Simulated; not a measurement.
Species: Mo XXX. Configuration: [Ne] 3s2 3p1 (the NIST ground configuration).

All-electron calculation, Dirac Kohn-Sham, LDA (Slater exchange, Perdew-Wang correlation), spin-unpolarised, spherical densities, point nucleus; open shells are shared between the two j in proportion to 2j + 1. Program: a radial shooting solver on a logarithmic mesh with Libxc functionals.

Energy parts (hartree):
part                       energy
total                 -3425.07026
kinetic                3570.37539
electron-nucleus      -7446.71575
Hartree                 523.47713
exchange-correlation    -72.20703

Orbitals (lengths in bohr, moments of r in powers of bohr; r(max) is where P^2 peaks):
| orbital | occ. | eigenvalue (hartree) | <r^2> | r(max) | <1/r> |
|---|---|---|---|---|---|
| 1s1/2 | 2 | -782.5708 | 0.001670 | 0.02289 | 43.51 |
| 2s1/2 | 2 | -155.4491 | 0.02692 | 0.1289 | 10.06 |
| 2p1/2 | 2 | -147.9578 | 0.02020 | 0.1001 | 10.02 |
| 2p3/2 | 4 | -143.9210 | 0.02146 | 0.1038 | 9.545 |
| 3s1/2 | 2 | -60.28920 | 0.1565 | 0.3510 | 4.027 |
| 3p1/2 | 0.333333 | -57.71137 | 0.1454 | 0.3328 | 3.970 |
| 3p3/2 | 0.666667 | -56.73293 | 0.1506 | 0.3396 | 3.851 |

The highest occupied level is 3p3/2 at -1543.8 eV. The density falls to 0.001 e/bohr^3 at r = 0.96 bohr.

Timing: the calculation behind this took 0.08 s of wall time on one thread of Arm Neoverse N1. The host was shared with other jobs, which can slow a run.
